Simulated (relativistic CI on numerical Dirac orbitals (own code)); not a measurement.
**Forbidden transitions in Ts¹¹⁰⁺**

Computed by Dirac-Coulomb-Breit CI, orbitals from a KLI potential per configuration, model QED (radiative potential, 1s self-energy scaled to tabulated hydrogen-like ionisation energies up to Z = 110 and extrapolated), unscaled Slater integrals (own radial code, finite nucleus).

Configuration list (outside the closed core 1s2): 2s²2p³, 2s2p⁴, 2p⁵, 2s²2p²3s, 2s²2p²3p, 2s²2p²3d, 2p⁴3s, 2s2p³3s, 2p⁴3p, 2s²2p²4s, 2s²2p3s², 2s²2p²4p, 2p⁴3d, 2s2p³3p, 2s²2p²4d, 2s²2p²4f, 2s²2p3s3p, 2s2p³3d, 2s²2p3s3d, 2s²2p²5s, 2s²2p²5p, 2s²2p3p², 2s²2p²5d, 2s²2p²5f, 2s²2p²5g, 2s²2p3p3d, 2s²2p3d², 2s2p²3s², 2s2p³4s, 2s2p²3s3p, 2s2p³4p, 2s2p³4d, 2s2p³4f, 2s2p²3s3d, 2s2p²3p², 2s2p²3p3d. Levels of other configurations are missing.

| λ vac (Å) | Lower | Upper | Type | A (s⁻¹) | E lower (10³ cm⁻¹) | E upper (10³ cm⁻¹) |
| --- | --- | --- | --- | --- | --- | --- |
| 0.2586 | 2s²2p³ ²P°3/2 [1] | 2s²2p²4p ²D°5/2 [118] | E2 | 1.05e+13 | 0 | 386714 |
| 0.2587 | 2s²2p³ ²P°3/2 [1] | 2s²2p²4p ²F°7/2 [116] | E2 | 1.29e+13 | 0 | 386566 |
| 0.2587 | 2s²2p³ ²P°3/2 [1] | 2s²2p²4p ²D°3/2 [115] | E2 | 1.16e+13 | 0 | 386564 |
| 0.3045 | 2s²2p³ ²P°3/2 [1] | 2s2p³3d ²F°7/2 [92] | E2 | 2.14e+14 | 0 | 328413 |
| 0.3053 | 2s²2p³ ²P°3/2 [1] | 2s2p³3d ²P°1/2 [91] | E2 | 3.62e+14 | 0 | 327566 |
| 0.3055 | 2s²2p³ ²P°3/2 [1] | 2s2p³3d ²D°3/2 [90] | E2 | 3.49e+14 | 0 | 327292 |
| 0.3057 | 2s²2p³ ²P°3/2 [1] | 2s2p³3d ²D°5/2 [88] | E2 | 1.94e+14 | 0 | 327110 |
| 0.3097 | 2s²2p³ ²P°3/2 [1] | 2s²2p²3d ⁴D7/2 [79] | M2 | 3.22e+12 | 0 | 322877 |
| 0.3103 | 2s²2p³ ²P°3/2 [1] | 2s2p³3d ²P°1/2 [78] | E2 | 2.24e+14 | 0 | 322312 |
| 0.3104 | 2s²2p³ ²P°3/2 [1] | 2s2p³3d ²F°5/2 [77] | E2 | 1.05e+14 | 0 | 322143 |
| 0.3105 | 2s²2p³ ²P°3/2 [1] | 2s2p³3d ²D°3/2 [76] | E2 | 1.73e+14 | 0 | 322112 |
| 0.3119 | 2s²2p³ ²P°3/2 [1] | 2s2p³3d ²F°7/2 [70] | E2 | 2.26e+14 | 0 | 320665 |
| 0.3119 | 2s²2p³ ²P°3/2 [1] | 2s2p³3d ⁴D°5/2 [69] | E2 | 1.33e+14 | 0 | 320606 |
| 0.3163 | 2s²2p³ ²P°3/2 [1] | 2s²2p²3p ²P°1/2 [57] | E2 | 1.29e+13 | 0 | 316171 |
| 0.3167 | 2s²2p³ ²P°3/2 [1] | 2s²2p²3p ²D°5/2 [56] | E2 | 1.89e+13 | 0 | 315717 |
| 0.3167 | 2s²2p³ ²P°3/2 [1] | 2s²2p²3p ⁴S°3/2 [55] | M1 | 7.21e+12 | 0 | 315715 |
| 0.3172 | 2s²2p³ ²P°3/2 [1] | 2s²2p²3p ²D°3/2 [54] | E2 | 1.80e+13 | 0 | 315248 |
| 0.3172 | 2s²2p³ ²P°3/2 [1] | 2s²2p²3p ²F°7/2 [52] | E2 | 2.20e+13 | 0 | 315225 |
| 0.3172 | 2s²2p³ ²P°3/2 [1] | 2s²2p²3p ⁴D°5/2 [51] | M1 | 7.67e+12 | 0 | 315218 |
| 0.3279 | 2s²2p³ ²P°3/2 [1] | 2s²2p²5f ²F°7/2 [48] | E2 | 6.95e+13 | 0 | 304973 |
| 0.3644 | 2s²2p³ ²P°3/2 [1] | 2s²2p²4f ²F°7/2 [25] | E2 | 9.97e+13 | 0 | 274390 |
| 0.3698 | 2s²2p³ ⁴S°3/2 [2] | 2s²2p²4p ⁴D°5/2 [113] | E2 | 5.92e+12 | 116093 | 386542 |
| 0.3698 | 2s²2p³ ²D°5/2 [3] | 2s²2p²4p ²F°7/2 [116] | E2 | 6.72e+12 | 116150 | 386566 |
| 0.3706 | 2s²2p³ ²P°3/2 [1] | 2s²2p²4p ²P°3/2 [21] | E2 | 9.55e+12 | 0 | 269812 |
| 0.4836 | 2s²2p³ ²D°5/2 [3] | 2s²2p²3d ²G9/2 [80] | M2 | 3.31e+12 | 116150 | 322914 |
| 0.4998 | 2s²2p³ ⁴S°3/2 [2] | 2s²2p²3p ²P°1/2 [57] | E2 | 1.74e+13 | 116093 | 316171 |
| 0.4999 | 2s²2p³ ²D°5/2 [3] | 2s²2p²3p ²P°1/2 [57] | E2 | 2.91e+13 | 116150 | 316171 |
| 0.5022 | 2s²2p³ ⁴S°3/2 [2] | 2s²2p²3p ⁴D°5/2 [51] | E2 | 1.48e+13 | 116093 | 315218 |
| 0.5023 | 2s²2p³ ²D°5/2 [3] | 2s²2p²3p ²D°3/2 [54] | E2 | 1.28e+13 | 116150 | 315248 |
| 0.5023 | 2s²2p³ ²D°5/2 [3] | 2s²2p²3p ²F°7/2 [52] | E2 | 1.66e+13 | 116150 | 315225 |
| 0.5032 | 2s²2p³ ²P°3/2 [1] | 2s²2p²3p ²P°3/2 [10] | E2 | 2.31e+13 | 0 | 198744 |
| 0.5036 | 2s2p⁴ ⁴P5/2 [5] | 2s2p³3p ⁴D7/2 [65] | E2 | 1.65e+13 | 120633 | 319198 |
| 0.5037 | 2s²2p³ ²P°1/2 [4] | 2s²2p²3p ²D°5/2 [56] | E2 | 9.22e+12 | 117174 | 315717 |
| 0.5037 | 2s²2p³ ²P°1/2 [4] | 2s²2p²3p ⁴S°3/2 [55] | E2 | 9.18e+12 | 117174 | 315715 |
| 0.6025 | 2s²2p³ ²D°5/2 [3] | 2s²2p²3p ²P°3/2 [33] | E2 | 1.70e+13 | 116150 | 282133 |
| 0.6066 | 2s²2p³ ⁴S°3/2 [2] | 2s²2p²3p ⁴D°3/2 [31] | E2 | 1.78e+13 | 116093 | 280958 |
| 0.6067 | 2s²2p³ ²D°5/2 [3] | 2s²2p²3p ²F°5/2 [32] | E2 | 1.80e+13 | 116150 | 280964 |
| 0.6079 | 2s²2p³ ²P°3/2 [1] | 2s²2p²3p ²P°1/2 [9] | E2 | 3.20e+13 | 0 | 164503 |
| 0.6105 | 2s²2p³ ²P°1/2 [4] | 2s²2p²3p ²F°5/2 [32] | E2 | 6.23e+12 | 117174 | 280964 |
| 0.8464 | 2s²2p³ ⁴S°3/2 [2] | 2s²2p³ ²P°3/2 [13] | M1 | 2.18e+13 | 116093 | 234241 |
| 0.8578 | 2s²2p²3d ²D5/2 [12] | 2s²2p²3d ⁴D7/2 [79] | M1 | 1.25e+13 | 206297 | 322877 |
| 0.8586 | 2s²2p²3p ²P°3/2 [10] | 2s²2p²3p ⁴D°5/2 [51] | M1 | 1.30e+13 | 198744 | 315218 |
| 0.8614 | 2s²2p³ ²P°3/2 [1] | 2s²2p³ ⁴S°3/2 [2] | M1 | 2.12e+13 | 0 | 116093 |
| 0.9516 | 2s²2p²3d ²D3/2 [11] | 2s²2p²5g ²G7/2 [49] | E2 | 1.91e+13 | 199893 | 304981 |
| 1.0096 | 2s²2p²3d ²D5/2 [12] | 2s²2p²5g ²G9/2 [50] | E2 | 2.03e+13 | 206297 | 305348 |

Terms are leading LS components. Brackets give the number of a level in order of energy, since labels repeat. The list gives strong lines, with weight on those to low levels, among the lowest 198 of 1461 levels, so that lines to higher ones, which can be the strongest, are missing. Levels whose partners in the same complex of configurations lie outside the list can be far off, and so can their lines. Rates are taken at the computed energies, electric ones in the length gauge.

At this charge energies of transitions that change n are usually good to better than 1 %, and those within a shell (Δn = 0) to a few per cent.

LS names give the leading component of a level, which can be under half, so a name can repeat, a term be missing and a line seem to break the LS rules.

The calculation behind this took 1.7 s of wall time on one thread (processor not recorded).
